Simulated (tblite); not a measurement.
Compound: C4H13BCl2Si2.
SMILES with atom numbers: `[CH3:1][CH:2]([CH3:3])[C@@H:4]([SiH3:5])[SiH2:6][B:7]([Cl:8])[Cl:9]` (hydrogens: H10, H11, H12 on C1; H13 on C2; H14, H15, H16 on C3; H17 on C4; H18, H19, H20 on Si5; H21, H22 on Si6)

Computed with GFN2-xTB (tblite), gas phase: L-BFGS steps from a force-field or distance-geometry start until the largest atomic force falls under 0.01 eV/Å.

Step 78: E = -789.9770 eV
```
atom  x, y, z in Å  |  force x, y, z in eV/Å
C1     -1.7671    0.0531    1.6153    0.020   0.025   0.010
C2     -1.0231    0.5275    0.3679    0.008   0.022   0.015
C3     -1.8922    0.3087   -0.8633    0.012  -0.040   0.011
C4      0.3608   -0.1302    0.2422   -0.012  -0.014   0.012
Si5     0.3785   -2.0285    0.0126   -0.012   0.000  -0.015
Si6     1.4376    0.7282   -1.1024    0.040   0.015   0.040
B7      3.1921    1.2394   -0.3178   -0.028   0.015  -0.041
Cl8     3.6558    2.8860   -0.1096    0.004  -0.030   0.017
Cl9     4.3165    0.0509    0.2164    0.014  -0.013   0.018
H10    -2.6841    0.6272    1.7411    0.008  -0.045   0.008
H11    -2.0250   -0.9997    1.5303   -0.017   0.037   0.013
H12    -1.1574    0.1891    2.5075   -0.008  -0.010  -0.028
H13    -0.8594    1.6072    0.4773   -0.021   0.035  -0.013
H14    -2.1327   -0.7459   -0.9708   -0.018  -0.010  -0.005
H15    -2.8198    0.8696   -0.7699   -0.018  -0.022  -0.005
H16    -1.3804    0.6387   -1.7627    0.017  -0.011  -0.007
H17     0.8620    0.0442    1.2036    0.014   0.015  -0.020
H18    -0.4435   -2.7179    1.0145    0.028   0.015  -0.016
H19    -0.1079   -2.3823   -1.3227    0.006  -0.013   0.020
H20     1.7651   -2.4784    0.1701   -0.038   0.008  -0.007
H21     0.7227    1.9056   -1.6242    0.018   0.011   0.019
H22     1.5910   -0.1731   -2.2563   -0.019   0.011  -0.024
```

Step 79: E = -789.9778 eV
```
atom  x, y, z in Å  |  force x, y, z in eV/Å
C1     -1.7665    0.0572    1.6161    0.006   0.012  -0.007
C2     -1.0221    0.5256    0.3667    0.005   0.026   0.007
C3     -1.8907    0.3041   -0.8651    0.004  -0.031   0.014
C4      0.3623   -0.1326    0.2426   -0.019   0.003   0.011
Si5     0.3780   -2.0305    0.0120   -0.009   0.008  -0.010
Si6     1.4383    0.7307   -1.1008    0.018   0.016   0.054
B7      3.1933    1.2405   -0.3170   -0.020   0.001  -0.042
Cl8     3.6553    2.8873   -0.1099    0.010  -0.035   0.021
Cl9     4.3184    0.0500    0.2154    0.003   0.007   0.013
H10    -2.6805    0.6357    1.7424    0.004  -0.032   0.005
H11    -2.0327   -0.9936    1.5315   -0.002   0.027   0.023
H12    -1.1554    0.1920    2.5070   -0.004  -0.020  -0.024
H13    -0.8584    1.6054    0.4739   -0.016   0.041  -0.020
H14    -2.1284   -0.7513   -0.9727   -0.014  -0.007  -0.003
H15    -2.8212    0.8618   -0.7728    0.006  -0.028  -0.003
H16    -1.3791    0.6358   -1.7646    0.010  -0.016   0.006
H17     0.8627    0.0424    1.2045    0.012   0.011  -0.023
H18    -0.4406   -2.7201    1.0156    0.012   0.014  -0.010
H19    -0.1112   -2.3802   -1.3227    0.003  -0.019   0.011
H20     1.7620   -2.4867    0.1684   -0.023   0.012  -0.010
H21     0.7189    1.9107   -1.6125    0.029   0.002   0.017
H22     1.5871   -0.1649   -2.2589   -0.016   0.007  -0.030
```

Question: Estimate the geometry and energy of step 80. (The exact step hangs on the optimiser's Hessian estimate; all steps are aligned on step 79, rigid shifts and turns removed.)

Answer: E = -789.9783 eV, largest force 0.043 eV/Å
```
atom  x, y, z in Å  |  force x, y, z in eV/Å
C1     -1.7660    0.0600    1.6164   -0.004   0.003  -0.007
C2     -1.0215    0.5249    0.3660   -0.003   0.023  -0.002
C3     -1.8894    0.3003   -0.8662   -0.009  -0.033   0.005
C4      0.3632   -0.1335    0.2433   -0.017   0.021   0.005
Si5     0.3775   -2.0311    0.0111   -0.005   0.018  -0.002
Si6     1.4394    0.7327   -1.0989   -0.010   0.006   0.038
B7      3.1943    1.2408   -0.3174    0.000  -0.016  -0.029
Cl8     3.6557    2.8870   -0.1091    0.015  -0.034   0.022
Cl9     4.3196    0.0480    0.2150   -0.010   0.026   0.006
H10    -2.6787    0.6399    1.7430   -0.002  -0.017   0.003
H11    -2.0371   -0.9895    1.5335    0.011   0.014   0.022
H12    -1.1544    0.1945    2.5069    0.000  -0.023  -0.023
H13    -0.8596    1.6053    0.4711   -0.008   0.034  -0.024
H14    -2.1279   -0.7559   -0.9732    0.000   0.019   0.001
H15    -2.8211    0.8573   -0.7751    0.023  -0.033  -0.004
H16    -1.3772    0.6320   -1.7663   -0.003  -0.027   0.026
H17     0.8631    0.0427    1.2052    0.011   0.004  -0.020
H18    -0.4369   -2.7220    1.0161   -0.004   0.012  -0.003
H19    -0.1129   -2.3782   -1.3231   -0.001  -0.023   0.001
H20     1.7594   -2.4916    0.1670   -0.006   0.014  -0.013
H21     0.7170    1.9140   -1.6044    0.036  -0.001   0.018
H22     1.5833   -0.1585   -2.2618   -0.014   0.011  -0.020
```

The energy changes by -0.0006 eV. The first-order estimate −F·Δx gives -0.0008 eV and the mean of the old and new forces, exact on a quadratic surface, -0.0006 eV. The step makes an angle of 74° with the force vector and moves no atom by more than 0.009 Å.

What follows is the cost of the whole relaxation. Time: 6.3 s of wall time. Hardware: one thread, Arm Neoverse N1 (aarch64), shared host with 64 logical CPUs at a one-minute load of 61.
